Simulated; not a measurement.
Fl I, 114 electrons, occupied as [Rn] 5f14 6d9.75 7s2 7p2.25 (fractional occupations, a model configuration).

All-electron calculation, Dirac Kohn-Sham, PBEsol, spin-unpolarised, spherical densities, finite nucleus; open shells fill j = l - 1/2 first; Fermi nuclear charge, rms radius 6.1 fm (estimated from 0.836 A^(1/3) + 0.57 fm). Program: a radial shooting solver on a logarithmic mesh with Libxc functionals.

Energy parts (eV):
part                       energy
total                 -1353355.29
kinetic                1972473.76
electron-nucleus      -3785713.71
Hartree                 479429.68
exchange-correlation    -19545.01

Orbitals (lengths in bohr, moments of r in powers of bohr; r(max) is where P^2 peaks):
| orbital | occ. | eigenvalue (eV) | <1/r> | r(max) | small-component weight |
|---|---|---|---|---|---|
| 1s1/2 | 2 | -200857.1 | 194.7 | 0.005023 | 2.15e-01 |
| 2s1/2 | 2 | -41170.61 | 52.56 | 0.03343 | 5.35e-02 |
| 2p1/2 | 2 | -40222.71 | 53.61 | 0.02144 | 5.44e-02 |
| 2p3/2 | 4 | -28215.95 | 29.37 | 0.03385 | 4.03e-02 |
| 3s1/2 | 2 | -11075.77 | 18.29 | 0.09664 | 1.88e-02 |
| 3p1/2 | 2 | -10588.68 | 18.44 | 0.08754 | 1.90e-02 |
| 3p3/2 | 4 | -7677.212 | 12.00 | 0.1115 | 1.48e-02 |
| 3d3/2 | 4 | -6891.002 | 11.90 | 0.08411 | 1.47e-02 |
| 3d5/2 | 6 | -6405.245 | 10.98 | 0.08990 | 1.38e-02 |
| 4s1/2 | 2 | -3190.480 | 7.750 | 0.2143 | 7.37e-03 |
| 4p1/2 | 2 | -2946.813 | 7.707 | 0.2081 | 7.32e-03 |
| 4p3/2 | 4 | -2112.516 | 5.521 | 0.2518 | 5.71e-03 |
| 4d3/2 | 4 | -1728.713 | 5.354 | 0.2378 | 5.47e-03 |
| 4d5/2 | 6 | -1596.709 | 5.026 | 0.2489 | 5.15e-03 |
| 4f5/2 | 6 | -1093.582 | 4.816 | 0.2028 | 4.80e-03 |
| 4f7/2 | 8 | -1054.514 | 4.694 | 0.2074 | 4.66e-03 |
| 5s1/2 | 2 | -841.8370 | 3.583 | 0.4258 | 2.82e-03 |
| 5p1/2 | 2 | -731.0404 | 3.491 | 0.4286 | 2.72e-03 |
| 5p3/2 | 4 | -488.8004 | 2.643 | 0.5100 | 2.06e-03 |
| 5d3/2 | 4 | -326.2536 | 2.443 | 0.5255 | 1.82e-03 |
| 5d5/2 | 6 | -292.4093 | 2.306 | 0.5480 | 1.69e-03 |
| 6s1/2 | 2 | -159.3201 | 1.606 | 0.8380 | 8.65e-04 |
| 6p1/2 | 2 | -118.2078 | 1.498 | 0.8754 | 7.70e-04 |
| 5f5/2 | 6 | -99.6130 | 1.949 | 0.5841 | 1.26e-03 |
| 5f7/2 | 8 | -92.2368 | 1.898 | 0.5962 | 1.21e-03 |
| 6p3/2 | 4 | -65.5083 | 1.133 | 1.066 | 5.11e-04 |
| 6d3/2 | 4 | -18.1317 | 0.8761 | 1.256 | 3.11e-04 |
| 7s1/2 | 2 | -13.9762 | 0.5912 | 1.899 | 1.41e-04 |
| 6d5/2 | 5.75 | -13.8078 | 0.8081 | 1.332 | 2.68e-04 |
| 7p1/2 | 2 | -5.5306 | 0.4684 | 2.228 | 8.58e-05 |
| 7p3/2 | 0.25 | -1.6985 | 0.3016 | 3.166 | 3.30e-05 |

The highest occupied level is 7p3/2 at -1.699 eV. The density falls to 0.001 e/bohr^3 at r = 4.52 bohr. The electron density at the nucleus is 4.189e+07 e/bohr^3.

Time and hardware: the run behind this took 0.22 s of wall time on one thread (processor not recorded).
